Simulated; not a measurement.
Species: Lv. Configuration: [Rn] 5f14 6d10 7s2 7p4 (a chosen configuration; the ground configuration is not known). All-electron calculation, Dirac Kohn-Sham, BLYP, spin-unpolarised, spherical densities, finite nucleus; open shells fill j = l - 1/2 first; Fermi nuclear charge, rms radius 6.12 fm (estimated from 0.836 A^(1/3) + 0.57 fm). Program: a radial shooting solver on a logarithmic mesh with Libxc functionals.

X-ray form factor f0, the Fourier transform of the density (f0(0) = 116):

sin(theta)/lambda (1/angstrom)  f0 (electrons)
0.05                                   114.317
0.1                                    110.116
0.15                                   104.802
0.2                                     99.230
0.25                                    93.788
0.3                                     88.650
0.4                                     79.488
0.5                                     71.733
0.6                                     65.136
0.8                                     54.588
1                                       46.701
1.25                                    39.520
1.5                                     34.271
2                                       26.497

Run time: the calculation behind this took 0.28 s of wall time on one thread (processor not recorded).
